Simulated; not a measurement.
## Ligand exchange: C2H6AlBr + C3H6F2 → C3H9Al + C2H3BrF2

Species: C2H6AlBr `C[CH2][AlH][Br]`, singlet; C3H6F2 `CC(F)CF`, singlet; C3H9Al `C[CH2][AlH][CH3]`, singlet; C2H3BrF2 `FCC(F)Br`, singlet. The partners trade Br for CH3: Al–Br and C–CH3 bonds give way to Al–CH3 and C–Br.

Shapes, held fixed at every level: PBE0-D4/def2-TZVP. Flexible molecules stand in one conformer, not always the lowest. Programs: an electronic-structure code. Electronic energies: no zero-point or thermal term.

(1) Estimate ΔE of this reaction.

Answers

(1) The highest level, CCSD(T)/def2-TZVPP, gives ΔE = +206.8 kJ/mol; the levels span +193.2 to +207.6. The column of differences is taken from that level and isn't an error. No measured value is set beside it here. Relativity is left out for Br unless named. Correlated rows may include outer-core shells of Br, which these sets cover unevenly.

```csv
level,kind,ΔE (kJ/mol),less CCSD(T)/def2-TZVPP
PBE-D4/def2-TZVPP,GGA,+193.2,-13.6
r2SCAN-D4/def2-TZVPP,meta-GGA,+204.7,-2.1
B3LYP-D4/def2-TZVPP,global hybrid,+202.0,-4.8
PBE0-D4/def2-TZVPP,global hybrid,+205.1,-1.7
wB97X-V/def2-TZVPP,range-separated hybrid,+207.6,+0.8
B2PLYP/def2-TZVPP,double hybrid,+206.6,-0.2
CCSD(T)/def2-TZVPP,coupled cluster or CI,+206.8,0.0
```

Time and hardware: 31 timed runs behind this (inputs of 8 to 13 atoms) needed 1.4 s to 2 min of wall time each (median 3.2 s), on 4 threads of AMD EPYC 7B13 or Intel Xeon at 2.8 GHz (where recorded). Some hosts were shared, and the program was a development build.
